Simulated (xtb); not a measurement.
xtb input (GFN2-xTB):

```bash
xtb mol.xyz --gfn 2 --ohess tight --chrg 1 --uhf 1
```
mol.xyz:
```
2

Na    -0.49385594    -0.37684824    -0.64049570
F      0.50392900     0.38730280     0.62932992
```

End of the output:

```
   ------------------------------------------------------------------------

         :::::::::::::::::::::::::::::::::::::::::::::::::::::
         ::                  THERMODYNAMIC                  ::
         :::::::::::::::::::::::::::::::::::::::::::::::::::::
         :: total free energy          -4.455534586051 Eh   ::
         ::.................................................::
         :: total energy               -4.432923976480 Eh   ::
         :: zero point energy           0.000217477414 Eh   ::
         :: G(RRHO) w/o ZPVE           -0.022828086985 Eh   ::
         :: G(RRHO) contrib.           -0.022610609570 Eh   ::
         :::::::::::::::::::::::::::::::::::::::::::::::::::::

optimized geometry written to: xtbopt.xyz

           -------------------------------------------------
          | TOTAL ENERGY               -4.432923976480 Eh   |
          | TOTAL ENTHALPY             -4.428658392519 Eh   |
          | TOTAL FREE ENERGY          -4.455534586051 Eh   |
          | GRADIENT NORM               0.000003978999 Eh/α |
          | HOMO-LUMO GAP               4.714851330410 eV   |
           -------------------------------------------------

------------------------------------------------------------------------
------------------------------------------------------------------------
 total:
 SCF:
Note: The following floating-point exceptions are signalling: IEEE_DIVIDE_BY_ZERO IEEE_DENORMAL
normal termination of xtb
 ANC optimizer:
 analytical hessian:
```
